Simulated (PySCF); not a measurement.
Isomers of C6H11NOSi, one GFN2-xTB conformer each. Single-point energies are computed at PBE0/pcSseg-1 (PySCF, gas phase, no added dispersion term), electronic only.

Question: Rank them by PBE0/pcSseg-1 energy, lowest first (kcal/mol).
A. `[CH3:1][SiH2:2][CH2:3]/[CH:4]=[CH:5]/[O:6][CH2:7][C:8]#[N:9]` with C1–Si2–C3–C4 63°, Si2–C3–C4–C5 -105°, C4–C5–O6–C7 1°, C5–O6–C7–C8 179°
B. `[NH2:1][CH2:2][CH2:3][C:4]1=[CH:5][SiH2:6][CH:7]=[CH:8][O:9]1` with H–N1–C2–C3 59° and -60°, N1–C2–C3–C4 179°, C2–C3–C4–C5 98°
C. `[CH3:1][NH:2][CH2:3][C:4]1=[CH:5][SiH2:6][CH:7]=[CH:8][O:9]1` with C1–N2–C3–C4 72°, N2–C3–C4–C5 32°
D. `[CH3:1][N:2]([CH:3]=[O:4])[C@@H:5]1[CH:6]=[CH:7][CH2:8][SiH2:9]1` with C1–N2–C3–O4 178°, C1–N2–C5–C6 49°
E. `[CH3:1][CH2:2]/[CH:3]=[CH:4]/[CH2:5][O:6][SiH2:7][C:8]#[N:9]` with C1–C2–C3–C4 -118°, C3–C4–C5–O6 3°, C4–C5–O6–Si7 -173°, C5–O6–Si7–C8 58°
F. `[SiH3:1][CH2:2][CH2:3][CH2:4][c:5]1[n:6][cH:7][cH:8][o:9]1` with Si1–C2–C3–C4 -179°, C2–C3–C4–C5 65°, C3–C4–C5–N6 -99°
G. `[CH3:1][CH:2]([CH3:3])[O:4][SiH2:5]/[CH:6]=[CH:7]/[C:8]#[N:9]` with C1–C2–O4–Si5 -160°, C2–O4–Si5–C6 178°, O4–Si5–C6–C7 1°
H. `[CH3:1][C@@H:2]([CH2:3][C:4]#[N:5])[C:6](=[O:7])[CH2:8][SiH3:9]` with C1–C2–C3–C4 -62°, C1–C2–C6–O7 -96°, C2–C6–C8–Si9 93°

Answer: G (0.0), E (1.5), D (3.3), F (5.0), H (6.5), B (17.2), C (22.8), A (28.9).

As drawn, the lowest has an Si–O bond, which the highest lacks. Neighbours under 2.5 kcal/mol apart (CC(C)O[SiH2]/C=C/C#N and CC/C=C/CO[SiH2]C#N; CC/C=C/CO[SiH2]C#N and CN(C=O)[C@@H]1C=CC[SiH2]1; CN(C=O)[C@@H]1C=CC[SiH2]1 and [SiH3]CCCc1ncco1; [SiH3]CCCc1ncco1 and C[C@@H](CC#N)C(=O)C[SiH3]) can change places with a better method, another conformer or zero-point energy. GFN2-xTB itself gives, in the same order: 11.2, 17.7, 15.7, 0.0, 26.9, 34.7, 35.2, 54.6. GFN2-xTB puts [SiH3]CCCc1ncco1 lowest instead; measured from each level's own lowest isomer, the values differ by up to 25.7 kcal/mol (C[SiH2]C/C=C/OCC#N: 54.6 against 28.9).

Q: Which frontier levels, dipoles and rotational constants go with these structures?

A: 
| SMILES | HOMO (eV, PBE0/pcSseg-1) | LUMO (eV) | dipole (D) | A, B, C (MHz) |
| --- | --- | --- | --- | --- |
| CC(C)O[SiH2]/C=C/C#N | -8.19 | -1.75 | 5.42 | 2629, 584.5, 512.9 |
| CC/C=C/CO[SiH2]C#N | -7.28 | -0.90 | 3.37 | 2746, 492.5, 470.8 |
| CN(C=O)[C@@H]1C=CC[SiH2]1 | -6.72 | 0.21 | 4.28 | 2413, 966.4, 877.3 |
| [SiH3]CCCc1ncco1 | -7.02 | -0.04 | 1.30 | 2954, 641.8, 606.8 |
| C[C@@H](CC#N)C(=O)C[SiH3] | -7.64 | -0.98 | 4.11 | 2355, 680.6, 635.5 |
| NCCC1=C[SiH2]C=CO1 | -6.62 | -0.26 | 1.23 | 3171, 718.8, 626.1 |
| CNCC1=C[SiH2]C=CO1 | -6.59 | -0.21 | 1.72 | 2542, 893.0, 740.5 |
| C[SiH2]C/C=C/OCC#N | -6.81 | 0.11 | 4.06 | 3444, 463.5, 444.6 |

Run times: 8 timed runs behind this (PBE0/pcSseg-1 NMR shielding; inputs of 20 atoms) took 23 s to 1.8 min of wall time each (median 38 s), on one thread of various AMD EPYC, Arm Neoverse and Intel Xeon processors. The hosts were shared with other jobs.
